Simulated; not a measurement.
Ideal-gas functions of `O[SiH2][SiH2]Br` at 800 K and 1 bar, from a frequency run at PBE0-D4/def2-TZVP.

Molar mass 157.12 g/mol, point group C1 (symmetry number 1), electronic degeneracy 1, moments of inertia 108.832, 390.16, 473.689 u Å². Harmonic wavenumbers (cm⁻¹, unscaled): 48, 83, 195, 297, 377, 404, 447, 551, 657, 713, 769, 824, 880, 924, 932, 956, 2199, 2223, 2236, 2240, 3881.

Use S(trans) = R[1.5 ln M + 2.5 ln T − 1.1517]; rotational temperatures θ = 24.2544 K / I; S(rot) = R[ln(√π/σ · √(T³/θAθBθC)) + 1.5]; for each mode x = 1.438777 ν̃/T, S = R[x/(eˣ − 1) − ln(1 − e⁻ˣ)] and H = RT x/(eˣ − 1); 1 cm⁻¹ = 0.0119627 kJ/mol; R = 8.31446 J/(mol·K).

Task: By hand: the entropy, in J/(mol·K).

Result: Translation 192.4. Rotation: θ = 0.2229, 0.0622, 0.0512 K, giving 130.7. Vibration, mode by mode: 28.68, 24.14, 17.07, 13.63, 11.70, 11.15, 10.35, 8.72, 7.39, 6.79, 6.25, 5.77, 5.31, 4.99, 4.93, 4.76, 0.80, 0.78, 0.76, 0.76, 0.06, in all 174.8. Electronic 0.0. Sum 497.9 J/(mol·K).

Task: By hand: H − E and G − E in kJ/mol, counted from the electronic energy.

Result: Zero-point energy ½ × 21836 × 0.0119627 = 130.6; thermal vibration 65.7; translation, rotation and pV give 4 RT = 26.6. H − E = 222.9 kJ/mol, and G − E = 222.9 − 800 × 497.9/1000 = -175.4 kJ/mol.

Vibration gives 35 % of the entropy, 52.8 J/(mol·K) of it from the modes under 150 cm⁻¹: soft modes count most, and the harmonic formula is weakest for them. The sum counts one conformer and one mirror image; others add a mixing term.

Wall times of runs on this molecule (9 atoms): PBE0-D4/def2-TZVP relaxation, 28 s; PBE0-D4/def2-TZVP vibrational analysis, 2 min. They ran on 4 threads of Arm Neoverse V1 (where recorded). Some hosts were shared, so the times are rough. The program was a development build.
